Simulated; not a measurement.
CH$_{3}$F$_{2}$GaSe, SMILES `C[Se][Ga]([F])[F]`. The species carries charge 0 and has multiplicity 1. Geometry: relaxed with PBE0-D4/def2-TZVP. It is one conformer, not always the lowest.

```xyz
8

C     0.493    1.309    0.397
Se    1.208   -0.504    0.646
Ga   -0.474   -1.618   -0.419
F    -1.842   -0.763   -1.088
F    -0.539   -3.343   -0.638
H    -0.522    1.375    0.779
H     1.149    1.957    0.975
H     0.527    1.587   -0.652
```

Question: What is the dipole moment at B3LYP/def2-TZVPP? (An estimate is asked.)

Answer: the program gave: 3.40 D, with components (1.55, 2.80, 1.12) D in this frame, pointing from negative to positive charge.

Question: And with PBE, r2SCAN, ωB97M-V? (Estimate.)

Answer: Computed: PBE 3.29 D, r2SCAN 3.33 D, ωB97M-V 3.24 D.

Question: Give the Mulliken charges with B3LYP, r2SCAN, ωB97M-V in def2-TZVPP. (Best estimate.)

Answer: the program gave:
```tsv
atom	B3LYP	r2SCAN	ωB97M-V
C1	-0.36	-0.24	-0.42
Se2	-0.07	-0.11	-0.09
Ga3	0.74	0.74	0.76
F4	-0.38	-0.37	-0.37
F5	-0.36	-0.36	-0.36
H6	0.15	0.12	0.17
H7	0.14	0.10	0.15
H8	0.15	0.11	0.16
```

B3LYP here is the variant with VWN-RPA as its local correlation; programs differ in this.

Wall times of runs on this molecule (8 atoms): PBE0-D4/def2-TZVPP single point, 4.6 s; B97M-V/def2-TZVPP single point, 13 s; wB97M-V/def2-TZVPP single point, 16 s; PBE0-D4/def2-TZVP relaxation, 43 s; PBE0-D4/def2-TZVP vibrational analysis, 3 min. They ran on 4 threads of Arm Neoverse V1. The hosts were shared with other jobs. The program was a development build.
